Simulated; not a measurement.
The numbers below are computed, except where a source is named.
Excited configurations of the einsteinium ion Es3+: one electron is placed in a higher orbital outside [Rn] 5f9. The ground configuration is [Rn] 5f10. Level of theory: non-relativistic Kohn-Sham, r2SCAN, spin-polarised, spherical densities, point nucleus; open shells are filled with parallel spins first (spin-orbit coupling, left out, can overturn this in heavy ions); meta-GGA in the generalised Kohn-Sham scheme; relativity is left out, which matters for an element this heavy (a radial shooting solver on a logarithmic mesh with Libxc functionals). Excitation = E - E(ground); binding = E(ion) - E, where the ion is the core of charge +4; n* = 4/sqrt(2 binding) in atomic units, and the quantum defect is n - n*.

outer orbital,excitation (eV),binding (eV),n*,quantum defect,eigenvalue (eV),<r> (bohr)
6d,16.871,31.587,2.625,3.375,-26.772,2.146
7s,22.499,25.959,2.896,4.104,-23.414,3.298
7p,26.995,21.463,3.185,3.815,-19.224,3.750
7d,33.330,15.128,3.793,3.207,-13.346,4.873
7f,39.425,9.033,4.909,2.091,-7.886,7.596

The Delta-SCF ionisation energy is 48.458 eV (NIST Atomic Spectra Database: 38.8 eV, semi-empirical). Self-interaction in the functional shifts the binding energies and quantum defects, so they are the method's values and not measured ones. Relativity is left out here, which matters for elements this heavy. Open shells are spherical and high-spin; term and fine-structure splittings are not resolved.

Run times: 7 timed runs behind this took 0.26 to 0.36 s of wall time each (median 0.27 s), on one thread (processor not recorded).
